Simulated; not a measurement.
Results of a calculation; reference values are marked as such.
Eu XXXIX, 25 electrons, occupied as [Ne] 3s1.5 3p6 3d7 4d0.5 (fractional occupations, a model configuration). Level of theory: Dirac Kohn-Sham, SOGGA, spin-unpolarised, spherical densities, point nucleus; open shells fill j = l - 1/2 first (a radial shooting solver on a logarithmic mesh with Libxc functionals).

Unscreened Slater integrals over Kohn-Sham orbitals (cm^-1). Large and small components are both included. Empty in this configuration: 4s1/2.

integral,value
"F0(4d3/2,4d3/2)",422000
"F2(4d3/2,4d3/2)",213550
"F0(4d3/2,3d5/2)",536030
"F2(4d3/2,3d5/2)",166420
"G2(4d3/2,3d5/2)",66752
"G4(4d3/2,3d5/2)",53228
"F0(4d3/2,3d3/2)",537990
"F2(4d3/2,3d3/2)",165300
"G0(4d3/2,3d3/2)",53349
"G2(4d3/2,3d3/2)",68138
"F0(4d3/2,3p3/2)",520290
"F2(4d3/2,3p3/2)",168260
"G1(4d3/2,3p3/2)",43105
"G3(4d3/2,3p3/2)",44325
"F0(4d3/2,4s1/2)",418300
"G2(4d3/2,4s1/2)",203080
"F0(3d5/2,3d5/2)",930970
"F2(3d5/2,3d5/2)",478110
"F4(3d5/2,3d5/2)",308490
"F0(3d5/2,3d3/2)",938570
"F2(3d5/2,3d3/2)",480550
"G2(3d5/2,3d3/2)",474490
"G4(3d5/2,3d3/2)",306060
"F0(3d5/2,3p3/2)",863310
"F2(3d5/2,3p3/2)",414440
"G1(3d5/2,3p3/2)",442890
"G3(3d5/2,3p3/2)",295410
"F0(3d5/2,4s1/2)",522100
"G2(3d5/2,4s1/2)",49651
"F0(3d3/2,3d3/2)",946450
"F2(3d3/2,3d3/2)",483300
"F0(3d3/2,3p3/2)",869180
"F2(3d3/2,3p3/2)",413570
"G1(3d3/2,3p3/2)",437380
"G3(3d3/2,3p3/2)",291700
"F0(3d3/2,4s1/2)",523690
"G2(3d3/2,4s1/2)",49283
"F0(3p3/2,3p3/2)",823460
"F2(3p3/2,3p3/2)",412840
"F0(3p3/2,4s1/2)",511550
"G1(3p3/2,4s1/2)",52767
"F0(4s1/2,4s1/2)",416290

Cost: the calculation behind this took 0.11 s on one thread (processor not recorded).
